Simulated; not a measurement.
Rn0.2+, configuration [Ar] 3d10 4s(up 1, down 0.8) 4p6 4d10 4f14 5s2 5p6 5d10 6s2 6p6 (fractional occupations, a model configuration). All-electron calculation, scalar-relativistic Kohn-Sham, PBE, spin-polarised, spherical densities, finite nucleus; Fermi nuclear charge, rms radius 5.6915 fm. Program: a radial shooting solver on a logarithmic mesh with Libxc functionals.

Normalised radial functions P(r) = r R(r), r in bohr:

| r | 5d down |
|---|---|
| 0.0007894 | 0.0000 |
| 0.001236 | 0.0000 |
| 0.001949 | 0.0001 |
| 0.003076 | 0.0003 |
| 0.004814 | 0.0011 |
| 0.007595 | 0.0035 |
| 0.01198 | 0.0113 |
| 0.01876 | 0.0336 |
| 0.02959 | 0.0922 |
| 0.04669 | 0.2139 |
| 0.07308 | 0.3694 |
| 0.1153 | 0.3632 |
| 0.1819 | -0.0826 |
| 0.2847 | -0.5793 |
| 0.4492 | -0.1434 |
| 0.7088 | 0.8831 |
| 1.109 | 1.0293 |
| 1.75 | 0.4391 |
| 2.762 | 0.0734 |
| 4.322 | 0.0039 |
| 6.819 | 0.0000 |

5d down: eigenvalue -49.431 eV, 2 radial nodes at r = 0.171, 0.479 bohr, <r> = 1.07 bohr, 90 % of the charge inside 1.58 bohr.

The calculation behind this took 0.38 s of wall time on one thread (processor not recorded).
